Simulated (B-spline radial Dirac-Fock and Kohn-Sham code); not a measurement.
Level of theory: Dirac-Fock energy differences between relaxed states, corrected for Breit and QED terms; a radial B-spline solver. Free neutral atoms.

**Question.** Order these X-ray lines by photon energy, lowest first.
A. Au Mβ
B. Am Mζ1
C. Cm Mζ1
D. U Mζ1
E. Ra Mζ2
F. Tc Lγ3

**Answer.** E (2186.1 eV), A (2206.8 eV), D (2502.6 eV), B (2723.1 eV), C (2798.6 eV), F (3009.1 eV).

Values without a named source are computed, but for edge energies of neutral atoms, which are taken from tables.
